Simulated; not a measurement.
Series: Si29H36 with surface Si-H replaced by Si-NH2. Gas-phase values, no solvent. Each species was relaxed from one start; no search for lower structures was made at this level.

These are PBE-D3(BJ)/def2-SVP values and carry that method's errors. All candidates: neutral, multiplicity 1.

| Item | Result |
|---|---|
| vertical ionisation energy (Delta-SCF) | 7.27 eV |
| HOMO–LUMO gap | 3.26 eV |
| LUMO | -2.38 eV |

Q: Which member has these values?
(A) Si29H36 nanodot
(B) Si29H35(NH2)1 nanodot, groups spread as far apart as possible
(C) Si29H32(NH2)4 nanodot, groups spread as far apart as possible
(D) Si29H34(NH2)2 nanodot, groups spread as far apart as possible

A: B, Si29H35(NH2)1 nanodot, groups spread as far apart as possible. The others give Si29H32(NH2)4 nanodot, groups spread as far apart as possible: 6.77 eV, 3.18 eV, -2.25 eV; Si29H34(NH2)2 nanodot, groups spread as far apart as possible: 7.00 eV, 3.17 eV, -2.35 eV; Si29H36 nanodot: 7.55 eV, 3.78 eV, -2.43 eV
